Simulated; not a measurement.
Trend from Ne to Rn: ionisation energy by Delta-SCF between NIST ground configurations, and size. Calculated with a radial shooting solver on a logarithmic mesh with Libxc functionals: scalar-relativistic Kohn-Sham, r2SCAN, spin-unpolarised, spherical densities, finite nucleus; meta-GGA in the generalised Kohn-Sham scheme; Fermi nuclear charge, rms radius of each element as measured or else 0.836 A^(1/3) + 0.57 fm.

species  configuration  configuration of the ion  IE (eV)  NIST (eV)  kind  -e(HOMO) (eV)  r at 0.001 e/bohr^3 (bohr)
Ne                [Ne]              [He] 2s2 2p5   23.166     21.565  exp.    13.968 (2p)                        2.94
Ar                [Ar]              [Ne] 3s2 3p5   16.503     15.760  exp.    10.711 (3p)                        3.72
Kr                [Kr]         [Ar] 3d10 4s2 4p5   14.706     14.000  exp.     9.651 (4p)                        4.01
Xe                [Xe]         [Kr] 4d10 5s2 5p5   12.893     12.130  exp.     8.585 (5p)                        4.39
Rn                [Rn]                  [Hg] 6p5   12.085     10.749  exp.     8.047 (6p)                        4.55

Reference values: NIST Atomic Spectra Database (exp. = measured, semi-emp. = semi-empirical, theory = theoretical value adopted there). Spin polarisation and multiplet splitting are left out, so open shells lie too high by an amount that depends on their filling. Spin-orbit splitting is averaged out at the scalar-relativistic level.

Beside tabulated values, note that spin-unpolarised runs miss the spin-polarisation part of the exchange energy of open shells, and scalar-relativistic runs lack spin-orbit coupling.

Time and hardware: 10 timed runs behind this needed 0.04 to 0.14 s of wall time each (median 0.08 s), on one thread (processor not recorded).
